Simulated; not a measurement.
CH9N3Si (`CN[SiH](N)N`). Total charge 0; spin multiplicity 1. The structure was optimised at the PBE0-D4/def2-TZVP level. It is one conformer, not always the lowest.

```xyz
14

C     1.917   -0.188   -0.725
N     0.572    0.334   -0.795
Si   -0.574    0.372    0.472
N    -0.420   -1.137    1.272
N    -2.020    0.866   -0.312
H     2.187   -0.728   -1.640
H     1.987   -0.891    0.105
H     2.673    0.592   -0.562
H     0.432    1.004   -1.534
H    -0.415    1.361    1.578
H    -0.696   -1.229    2.235
H    -0.497   -2.011    0.778
H    -2.753    1.303    0.222
H    -2.392    0.351   -1.094
```

(1) What is the dipole moment at r2SCAN/def2-TZVPP? (Best estimate.)

(2) And with PBE, B3LYP, ωB97M-V? (Estimate.)

(3) Give the Mulliken charges with r2SCAN, PBE, ωB97M-V in def2-TZVPP. (Best estimate.)

Answers

(1) The calculation gave: 1.40 D, with components (-0.93, -0.96, -0.41) D in this frame, pointing from negative to positive charge.

(2) Computed: PBE 1.38 D, B3LYP 1.36 D, ωB97M-V 1.39 D.

(3) The program gave:
```csv
atom,r2SCAN,PBE,ωB97M-V
C1,-0.04,-0.18,-0.23
N2,-0.37,-0.29,-0.32
Si3,0.57,0.41,0.52
N4,-0.45,-0.38,-0.37
N5,-0.45,-0.39,-0.37
H6,0.05,0.08,0.11
H7,0.05,0.08,0.10
H8,0.05,0.09,0.11
H9,0.13,0.13,0.10
H10,-0.14,-0.13,-0.09
H11,0.15,0.14,0.11
H12,0.15,0.14,0.11
H13,0.15,0.14,0.11
H14,0.15,0.14,0.11
```

B3LYP here is the variant with VWN-RPA as its local correlation; programs differ in this.

Wall times of runs on this molecule (14 atoms): PBE0-D4/def2-TZVPP single point, 3.5 s; wB97M-V/def2-TZVPP single point, 14 s; PBE0-D4/def2-TZVP relaxation, 34 s. They ran on 4 threads of Arm Neoverse V1. The hosts were shared, and the program was a development build.
